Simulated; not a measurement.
Isolated molecules relaxed with PBE0-D4/def2-TZVP; ΔE leaves out vibrations. CBS: MP2 limit from def2 TZ/QZ plus the TZ coupled-cluster correction, frozen cores. Functionals use def2-TZVPP. B3LYP here is the variant with VWN-RPA as its local correlation; programs differ in this. Elements past krypton have def2 core potentials. For In outer-core shells are correlated without core-valence functions, which leaves a few kJ/mol of doubt a bond. Each species was taken in one conformer, which may not be the lowest.

`C[O][Al]([F])[SiH3]` + `C[O][In]([SH])[O][SiH3]` → `C[O][Al]([CH3])[F]` + `[SiH3][O][In]([SH])[O][SiH3]`  (redistribution)

| level | ΔE (kcal/mol) | difference from CCSD(T)/CBS |
| --- | --- | --- |
| PBE0-D4 | -45.0 | 4.8 |
| B2PLYP | -49.6 | 0.2 |
| PBE | -41.7 | 8.1 |
| B3LYP | -47.3 | 2.5 |
| HF/def2-TZVPP | -52.2 | -2.4 |
| MP2/def2-TZVPP | -52.9 | -3.1 |
| CCSD/def2-TZVPP | -49.7 | 0.1 |
| HF/def2-QZVPP | -52.7 | -2.9 |
| MP2/def2-QZVPP | -53.5 | -3.7 |
| SCS-MP2/def2-QZVPP | -52.6 | -2.8 |
| CCSD(T)/CBS | -49.8 | 0 |

Largest T1 diagnostic among the species: 0.016.

From PBE to PBE0 (25 % exact exchange), in def2-TZVPP and without D4, ΔE moves by −3.0 kcal/mol.

CCSD(T)/CBS has its own doubt, a few kJ/mol and more with outer-core shells, so smaller differences from it don't rank the levels.

Wall-clock times of runs on species here (11 to 13 atoms): PBE0-D4/def2-TZVPP single point (4 runs), 1.9 to 12 s each on 2 to 4 threads, plus one NVIDIA H100 GPU for 2 of the runs; PBE0-D4/def2-TZVP vibrational analysis (3 runs), 1.7 to 2.8 min each on 2 to 4 threads, plus one NVIDIA H100 GPU for one of the runs. They ran on AMD EPYC 7R13 or Arm Neoverse V2. The hosts and some GPUs were shared, and the program was a development build.
